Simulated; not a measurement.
All-electron atom: the tantalum ion Ta4+ in [Xe] 4f14 5d0.5 5f0.5 (fractional occupations, a model configuration). Method: Dirac Kohn-Sham, LDA (Slater exchange, Perdew-Wang correlation), spin-unpolarised, spherical densities, finite nucleus; open shells fill j = l - 1/2 first; Fermi nuclear charge, rms radius 5.3507 fm; computed with a radial shooting solver on a logarithmic mesh with Libxc functionals.

Normalised radial functions P(r) = r R(r) (large component), r in bohr:

```
   r/bohr * 5s1/2 (the largest magnitude, 1.1, reaches the edge; | marks zero)
 0.002738                             |  *
 0.004354                             |   *
 0.006925                             |    *
  0.01093                             |   *
  0.01738                             | *
  0.02764                           * |
   0.0436                      *      |
  0.06935                        *    |
   0.1103                             |     *
   0.1754                             |        *
   0.2768                     *       |
   0.4402                 *           |
      0.7                             |                *
    1.104                             |                          *
    1.757                             |          *
    2.794                             |*
    4.443                             *
     7.01                             *
    11.15                             *
```

5s1/2: eigenvalue -117.94 eV, 4 radial nodes at r = 0.0223, 0.0889, 0.231, 0.543 bohr, <r> = 1.09 bohr, 90 % of the charge inside 1.56 bohr.

The calculation behind this took 0.27 s on one thread of Arm Neoverse N1. The host was shared, so the time is rough.
